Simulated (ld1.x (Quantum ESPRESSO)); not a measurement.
**PBEsol ultrasoft dataset for samarium (Sm), scalar-relativistic all-electron reference.**

samarium (Sm), ultrasoft, made with ld1.x (Quantum ESPRESSO) 7.5 (PBEsol, scalar-relativistic). Core [Xe], reference 4f6 5d0 6s2 6p0. Waves: 6s (bound): rcut 3.45, rcutus 4.15 bohr; 6s channel at 0.9 Ry: rcut 3.45, rcutus 4.15 bohr; 6p (bound, empty): rcut 3.65, rcutus 4.55 bohr; 6p channel at 0.3 Ry: rcut 3.65, rcutus 4.55 bohr; 5d (bound, empty): rcut 4.10, rcutus 4.45 bohr; 5d channel at 0.4 Ry: rcut 4.10, rcutus 4.45 bohr; 4f (bound): rcut 1.00, rcutus 1.30 bohr; 4f channel at 1 Ry: rcut 1.00, rcutus 1.30 bohr. Local part: all-electron potential smoothed inside 2.90 bohr (lloc = -1). Core correction: none. Augmentation charge: built from norm-conserving waves at rcut, not smoothed further.

All-electron outer shells of the reference configuration (PBEsol, scalar-relativistic, ld1.x):

```tsv
shell	level (eV)	outermost node (bohr)	outermost maximum (bohr)
5s	-43.30	0.69	1.27
5p	-23.25	0.74	1.43
6s	-3.60	1.70	3.66
4f	-2.51	–	0.61
5d	-1.70	0.84	2.17
6p	-1.19	2.06	4.94
```

(1) Does this generation succeed?

## Answers

(1) No. ld1.x (Quantum ESPRESSO) 7.5 stopped with "run_pseudo: Errors in PS-KS equation": the pseudo-atom solver did not find the valence states with the expected number of nodes, which is the usual sign of a ghost state. Before that it printed "Warning: n=1, l=0 expected 0 nodes, found 1".

Cost: the calculation behind this lasted 0.58 s of wall time on one thread (processor not recorded).
